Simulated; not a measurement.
The input (input.yaml):

```yaml
crystal:
  periodic: [false, false, false]
  atoms:
    - { symbol: B, position_ang: [0.0, 0.0, 0.0] }
    - { symbol: Cl, position_ang: [0.0, 0.0, 2.11] }
    - { symbol: H, position_ang: [1.0305, 0.0, -0.595] }
    - { symbol: "N", position_ang: [-1.3423, 0.0, -0.775] }
    - { symbol: H, position_ang: [-2.0112, -0.8164, -0.6764] }
    - { symbol: H, position_ang: [-1.5914, 0.8164, -1.4036] }
    - { symbol: Cl, position_ang: [0.0, 0.0, 4.45] }
magnetization:
  spin_polarized: true
  initial_magnetization: 1
basis:
  gaussian: { orbitals: "6-31G*" }
hamiltonian:
  xc: hf
relax:
  f_tol: 0.15
  max_steps: 25
  restrain:
    - { distance: [1, 6], at: 3.24, k: 30.0 }
    - { distance: [0, 1], at: 1.86, k: 30.0 }
```

Run as:

```bash
$ dft run input.yaml --threads 1 --pin off --max-ram 2048MiB --backend cpu --events-out ev --progress --plain --runs-dir out
```

Hardware: 1 thread of Arm Neoverse V1, with other jobs on the host.

Task: Roughly how long does this run take, and how much memory?

Result: 37 s, with a peak of 0.18 GiB, for 13 ionic steps.
